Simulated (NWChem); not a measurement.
|  | SMILES | formula | geometry optimised at |
|---|---|---|---|
| A | O[Si@@H]([SiH3])Cl | Si2H5OCl | PBE-D3(BJ)/def2-SVP |
| B | OCB1OCO1 | C2H5BO3 | PBE0/def2-SVP |
| C | [AlH]([O]C)[Br] | CH4AlBrO | PBE0/def2-SVP |
| D | CB(N)Cl | CH5BClN | B3LYP/6-31G* (spherical d) |

Rank by dipole moment, lowest first, as NWChem gives it at PBE0/cc-pVDZ. Flexible species stand in one conformer each, which need not be the lowest.

C (1.09 D), A (1.58 D), B (2.04 D), D (2.86 D)
